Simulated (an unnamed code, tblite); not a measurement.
Spin states of Ru(C5H4SiH3)2 (C₁₀H₁₄RuSi₂), formally d⁶, each relaxed with PBE-D4/def2-SVP in the unnamed code. Electronic energies in the gas phase.

In the def2 sets Ru takes a core potential; there is no spin–orbit coupling. The xTB rows come from tblite.

Singlet geometry (C2 within 0.1 Å):

```xyz
27

Ru    0.020   -0.055    0.012
C     0.911   -0.069   -1.977
Si   -0.099   -0.614   -3.456
C     0.982    1.270   -1.423
C     1.773    1.230   -0.221
C     2.203   -0.130   -0.017
C     1.676   -0.928   -1.093
H    -0.546   -2.037   -3.259
H     0.687   -0.547   -4.743
H    -1.303    0.277   -3.602
H     0.509    2.164   -1.848
H     2.011    2.086    0.423
H     2.828   -0.492    0.809
H     1.827   -2.007   -1.222
C    -0.929    0.121    1.966
Si   -0.006    0.906    3.393
C    -1.733    0.808    0.972
C    -2.164   -0.147   -0.013
C    -1.637   -1.436    0.356
C    -0.881   -1.274    1.570
H     1.245    0.119    3.672
H    -0.828    0.937    4.659
H     0.357    2.322    3.041
H    -1.969    1.880    0.971
H    -2.789    0.067   -0.890
H    -1.791   -2.377   -0.187
H    -0.354   -2.073    2.107
```

Triplet geometry (C2h within 0.1 Å):

```xyz
27

Ru    0.001    0.002    0.001
C    -1.834    1.728   -0.013
Si   -2.141    3.044   -1.299
C    -2.275    0.356   -0.045
C    -1.853   -0.326    1.160
C    -1.005    0.580    1.882
C    -0.925    1.798    1.104
H    -0.944    3.954   -1.401
H    -3.336    3.902   -0.966
H    -2.402    2.404   -2.638
H    -2.941   -0.077   -0.804
H    -2.166   -1.331    1.472
H    -0.536    0.411    2.859
H    -0.352    2.688    1.400
C     1.832   -1.730    0.011
Si    2.135   -3.051    1.294
C     0.927   -1.793   -1.109
C     1.011   -0.572   -1.881
C     1.858    0.330   -1.151
C     2.275   -0.359    0.052
H     2.373   -2.417    2.640
H     3.342   -3.896    0.971
H     0.945   -3.971    1.374
H     0.354   -2.681   -1.411
H     0.546   -0.396   -2.859
H     2.174    1.335   -1.457
H     2.939    0.069    0.816
```

Run but left out: HF/STO-3G, MP2/def2-SVP (triplet: ⟨S²⟩ 2.21 to 2.34, where a pure state has 2.00).

Only these spin states were relaxed. A quintet, which d6 allows, wasn't run and may lie lower.

| level | triplet − singlet (kcal/mol) | lowest of these | remarks |
| --- | --- | --- | --- |
| GFN2-xTB | 33.6 | singlet | – |
| HF/def2-SVP | 24.0 | singlet | spin-contaminated (⟨S²⟩ 2.21) (triplet), test for broken spin undecided (singlet) |
| PBE0-D4/def2-SVP | 58.9 | singlet | – |

Task: Estimate the rows for GFN1-xTB, PBE-D4/def2-SVP.

Result: 
| level | triplet − singlet (kcal/mol) | lowest of these |
| --- | --- | --- |
| GFN1-xTB | 42.8 | singlet |
| PBE-D4/def2-SVP | 62.0 | singlet |

The xTB methods have no spin-polarisation term.

Task: How do the metal–ligand distances follow the spin state?

Result: 
```
  state  donor atoms  mean metal–ligand distance (Å)  range (Å)  Mulliken spin on the metal (PBE0)
singlet           10                           2.180  2.17–2.19                                  0
triplet           10                           2.310  2.21–2.52                               1.68
```

⟨S²⟩ at PBE0-D4/def2-TZVP: singlet 0.00 (pure 0.00).

Wall times with 27 atoms in the input: PBE-D4/def2-SVP single point in the unnamed code (2 runs), 8 to 18 s each on 4 threads; PBE0-D4/def2-SVP single point in the unnamed code (2 runs), 16 to 35 s each on 4 threads; MP2/def2-SVP single point in the unnamed code (2 runs), 16 to 39 s each on 4 threads; PBE-D4/def2-SVP relaxation in the unnamed code (2 runs), 46 s to 2.7 min each on 4 threads. They ran on Arm Neoverse V1. The times give a sense of scale, and aren't a controlled comparison. The hosts were shared, and the unnamed code was a development build.
